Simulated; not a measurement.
Re XV, configuration [Kr] 4d10 4f13 5s2. Calculated with a radial shooting solver on a logarithmic mesh with Libxc functionals: scalar-relativistic Kohn-Sham, PBE, spin-polarised, spherical densities, finite nucleus; open shells are filled with parallel spins first (spin-orbit coupling, left out, can overturn this in heavy ions); Fermi nuclear charge, rms radius 5.3698 fm.

X-ray form factor f0, the Fourier transform of the density (f0(0) = 61):

sin(theta)/lambda (1/angstrom)  f0 (electrons)
0.05                                    60.782
0.1                                     60.136
0.15                                    59.088
0.2                                     57.679
0.25                                    55.962
0.3                                     53.996
0.4                                     49.565
0.5                                     44.855
0.6                                     40.238
0.8                                     32.140
1                                       26.020
1.25                                    20.877
1.5                                     17.691
2                                       13.999

Cost: the calculation behind this took 0.25 s of wall time on one thread (processor not recorded).
